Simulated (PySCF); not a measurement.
**Vertical ionisation of several complexes**

Computed with PySCF 2.14.0, PBE0, def2-SVP on the ligands and scalar-relativistic core potentials on the metal (def2; Stuttgart 1997 for actinides; CRENBL for Ra), no spin-orbit coupling, vacuum. One electron is taken off at the relaxed geometry; the lower of the one or two spin states computed is given. Charges are Mulliken's.

```tsv
compound	state	point group	M–first ligand (Å)	ionisation energy (eV)	−ε(HOMO) (eV)	state after	change of charge on M (e)	spin on M after (e)
RaBr2	singlet	C2v	2.999	8.85	6.96	doublet	0.27	-0.04
NoCl2	singlet	C2v	2.501	9.64	7.40	doublet	0.36	0.16
YbH2	singlet	C2v	2.073	7.63	5.47	doublet	0.46	0.10
Hg(NC)2	singlet	D∞h	1.955	10.73	8.75	doublet	0.18	-0.02
TlOF	singlet	C∞v	1.894	9.98	7.97	doublet	0.50	-0.02
```

(1) What follows for compound La(OH)3(NH3), state singlet, point group Cs, M–first ligand (Å) 2.206?

One start shape was tried for each compound. Distances are means of the shortest metal–ligand contacts. Open shells may have lower solutions than those found. Ligands: NC cyanide bound by N.

Results:

(1) ionisation energy (eV): 8.74, −ε(HOMO) (eV): 6.82, state after: doublet, change of charge on M (e): 0.28, spin on M after (e): -0.12.

Run times: 19 timed runs behind this (inputs of 3 to 11 atoms) took 0.7 s to 2.8 min of wall time each (median 7.8 s), on 2 threads of various AMD EPYC, Arm Neoverse and Intel Xeon processors. The hosts were shared with other jobs, which can slow a run.
